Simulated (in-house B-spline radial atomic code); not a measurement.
**Removing one electron from Rf⁴⁺**

Closed shell [Rn] 5f14. Computed with a B-spline radial code for spherical atoms: Koopmans values of Dirac-Hartree-Fock plus a diagonal self-energy, in second order or with its direct term screened (direct RPA, with the hole-particle interaction, or full time-dependent Hartree-Fock), linearised in energy; no-pair Dirac-Coulomb Hamiltonian, finite nucleus. Shifts add to the Koopmans value (the ΔSCF shift is orbital relaxation alone); the final value takes TDHF screening with Breit and QED.

Command:
```bash
python run_mb.py task.json out
```
Settings (nuclear radius in fm, box in bohr, cutoff in hartree):
```
basis_form          2
Z                   104
core_configuration  [Rn] 5f14
rms_radius          5.95324
mass_number         267
speed_of_light      137.036
box_radius          12.128
lmax                7
intervals           62
virtual_cutoff      43264.0
```

Run time, properties included: 9.5 min on 1 thread of Arm Neoverse N1 (shared host).

Energies in eV:

| subshell | Koopmans | ΔSCF shift | second order | direct RPA | hole-particle | TDHF | Breit + QED | final |
| --- | --- | --- | --- | --- | --- | --- | --- | --- |
| 5f7/2 | 64.42 | -3.417 | ? | ? | ? | ? | ? | ? |
| 5f5/2 | 67.63 | -3.661 | -3.327 | -0.862 | -1.326 | -1.322 | 0.148 | 66.46 |
| 6p3/2 | 73.62 | -0.785 | 0.869 | 0.614 | 0.527 | 0.609 | -0.105 | 74.12 |

Q: What does the self-energy do to 5f7/2?

A: It shifts the removal energy by -2.977 eV in second order, -0.713 with direct RPA, -1.151 with the hole-particle term and -1.142 with TDHF screening (quasi-particle weight 0.954); Breit and QED add 0.210 eV. The final value is 63.49 eV, against 64 ± 1.9 eV (NIST, tabulated theory).
